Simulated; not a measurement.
The numbers below are computed, except where a source is named.
At27+, configuration [Kr] 4d10 4f12.

Level of theory: Dirac Kohn-Sham, PBE, spin-unpolarised, spherical densities, point nucleus; open shells are shared between the two j in proportion to 2j + 1 (a radial shooting solver on a logarithmic mesh with Libxc functionals).

Energy parts (eV):
| part | energy |
|---|---|
| total | -614978.31 |
| kinetic | 727536.87 |
| electron-nucleus | -1519330.55 |
| Hartree | 187313.14 |
| exchange-correlation | -10497.77 |

Orbitals (lengths in bohr, moments of r in powers of bohr; r(max) is where P^2 peaks):
orbital     occ.  eigenvalue (eV)    r(max)  small-component weight
1s1/2          2        -96558.63  0.009288                1.06e-01
2s1/2          2        -18131.10   0.05452                2.47e-02
2p1/2          2        -17465.12   0.03963                2.48e-02
2p3/2          4        -14862.33   0.04770                2.15e-02
3s1/2          2        -5002.249    0.1534                8.38e-03
3p1/2          2        -4701.719    0.1426                8.32e-03
3p3/2          4        -4112.929    0.1588                7.39e-03
3d3/2          4        -3626.208    0.1229                7.28e-03
3d5/2          6        -3502.195    0.1272                7.03e-03
4s1/2          2        -1736.300    0.3415                3.02e-03
4p1/2          2        -1603.870    0.3381                2.93e-03
4p3/2          4        -1450.856    0.3692                2.59e-03
4d3/2          4        -1236.465    0.3575                2.40e-03
4d5/2          6        -1207.054    0.3666                2.32e-03
4f5/2    5.14286        -928.4119    0.3144                2.02e-03
4f7/2    6.85714        -920.8807    0.3182                1.98e-03

The highest occupied level is 4f7/2 at -920.88 eV. Summed over all electrons, <r^2> = 5.674 bohr^2, which gives a Langevin (diamagnetic) susceptibility term of -4.49 x 10^-6 cm^3/mol.

Cost: the run behind this needed 0.18 s of wall time on one thread (processor not recorded).
